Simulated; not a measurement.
Input (CAM-B3LYP/def2-TZVPD):

Input:
```yaml
crystal:
  periodic: [false, false, false]
  atoms:
    - {symbol: F, position_ang: [-1.74974548, -1.38873259, -0.39268569]}
    - {symbol: Si, position_ang: [-1.17669832, 0.06204518, 0.02162397]}
    - {symbol: Si, position_ang: [1.17669832, -0.06204518, -0.02162397]}
    - {symbol: F, position_ang: [1.74974548, 1.38873259, 0.39268569]}
    - {symbol: H, position_ang: [-1.68644877, 0.38737274, 1.37310899]}
    - {symbol: H, position_ang: [-1.69399757, 1.05344095, -0.94880440]}
    - {symbol: H, position_ang: [1.69399757, -1.05344095, 0.94880440]}
    - {symbol: H, position_ang: [1.68644877, -0.38737274, -1.37310899]}
basis:
  gaussian:
    orbitals: def2-TZVPD
hamiltonian:
  xc: {name: CAM-B3LYP}
total_charge: 1
magnetization: {spin_polarized: true, initial_magnetization: 1}
```

Output:

```
Functional definition: CAM-B3LYP
integrals: 0.16 GiB planned
1166 factors; their error is unknown
integrals: 0.20 GiB planned
432 factors; integrals over basis functions are off by at most 4.0e-5 eV
0.31 GiB of the device are held for the grids
1.46 GiB of device memory are held for the factors and their scratch space
mean field: 1.05 GiB planned
mean field evaluation 1: about -21238.6084 eV, gradient 6.0e1 eV
mean field evaluation 2: about -21214.0550 eV, gradient 1.1e2 eV
mean field evaluation 4: about -21248.5884 eV, gradient 1.2e0 eV
mean field evaluation 8: about -21248.5988 eV, gradient 3.6e-2 eV
mean field evaluation 16: about -21248.6131 eV, gradient 7.0e-5 eV
mean field -21248.61305256 eV, -780.8721268543 hartree, gradient 6.4e-5 eV, S^2 0.755434; 1 other end points of the search recorded, 0 dependent functions left out
reference -21248.61319374 eV, -780.8721320427 hartree; 25, 24 occupied and 177, 178 virtual orbitals, 1166 factors
Total energy: -21248.61319374 eV, -780.8721320427 hartree
```

This state (charge 1, doublet) is run at the relaxed geometry of the species with charge 0 and multiplicity 1.
